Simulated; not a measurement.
Calculated with an electronic-structure code (gas phase, PBE0-D4/def2-TZVP geometries, no zero-point term in ΔE). CCSD(T)/CBS is the MP2 limit (def2-TZVPP, def2-QZVPP) plus CCSD(T) − MP2 in def2-TZVPP, frozen cores. def2 core potentials past Kr. For Hf outer-core shells are correlated without core-valence functions, which leaves a few kJ/mol of doubt a bond. One conformer a species, not always the lowest.

Reaction (redistribution): `[CH3][Hf]([F])([F])[F]` + `CBCF` → `[CH3][Hf]([CH3])([F])[F]` + `FBCF`

```json
{"species": "`[CH3][Hf]([F])([F])[F]`", "CCSD(T)/CBS(def2) energy (Eh)": "-387.39130"}
{"species": "`CBCF`", "CCSD(T)/CBS(def2) energy (Eh)": "-204.28650"}
{"species": "`[CH3][Hf]([CH3])([F])[F]`", "CCSD(T)/CBS(def2) energy (Eh)": "-327.37146"}
{"species": "`FBCF`", "CCSD(T)/CBS(def2) energy (Eh)": "-264.27174"}
```

**Question.** Work out ΔE.

**Answer.** ΔE = (-327.37146) + (-264.27174) − (-387.39130) − (-204.28650) = 0.03460 Eh = +0.94 eV.

Largest T1 diagnostic among the species: 0.016.

Leaving LDA and LC-ωPBE aside and taking each functional with its dispersion term where it has one, the values, not all of them listed here, spread over 0.07 eV, from BHLYP-D4 to revPBE-D4. LDA lies −0.03 eV from PBE without D4.

Wall times of runs on species here (7 to 11 atoms): revPBE-D4/def2-TZVPP single point (4 runs), 1.4 to 1.9 s each; CCSD(T)/def2-TZVPP single point (4 runs), 34 s to 4.7 min each. They ran on 2 to 4 threads of various Arm Neoverse and Intel Xeon processors. The hosts were shared, so the times are rough. The program was a development build.
